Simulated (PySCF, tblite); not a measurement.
C₂H₁₂Ge₂O₂Si.
Structure used (GFN2-xTB), in Å, numbered top down from 1:
```
atom  x, y, z in Å
C1    -1.6103    0.9751    1.8135
C2    -1.5760    0.8039    0.3023
O3    -0.5455   -0.0548   -0.1087
Si4   -0.6114   -1.6909   -0.0456
O5     0.7683   -2.1718   -0.7114
Ge6    2.1345   -1.2436   -1.3653
Ge7    1.7733    1.0835   -1.0395
H8    -1.8440    0.0284    2.2928
H9    -0.6405    1.3153    2.1679
H10   -2.3650    1.7081    2.0857
H11   -1.3877    1.7708   -0.1770
H12   -2.5380    0.4165   -0.0518
H13   -1.7238   -2.1491   -0.8739
H14   -0.6277   -2.1638    1.3367
H15    2.1932   -1.7594   -2.7949
H16    3.2995   -1.8958   -0.6380
H17    1.6426    1.5305    0.3848
H18    0.6505    1.6798   -1.8333
H19    2.9981    1.8267   -1.5393
```

Jobs on this species (19 atoms, 118 electrons) with PySCF (density fitting) and tblite. Hardware of each: one thread, Arm Neoverse N1 (aarch64), no GPU, on a shared host. Times come from a shared host and carry two figures at best.

| level and settings | work | basis functions | SCF cycles | wall time |
| --- | --- | --- | --- | --- |
| PBE0/pcSseg-1 | shieldings, charges and field gradients | 234 | ? | ? |
| GFN2-xTB | Hessian by finite differences | – | – | – |
| GFN2-xTB | L-BFGS relaxation | – | – | – |

**Question.** Fill in the missing figures.

**Answer.** 
- PBE0/pcSseg-1; shieldings, charges and field gradients: 1.7 min, 12 SCF cycles
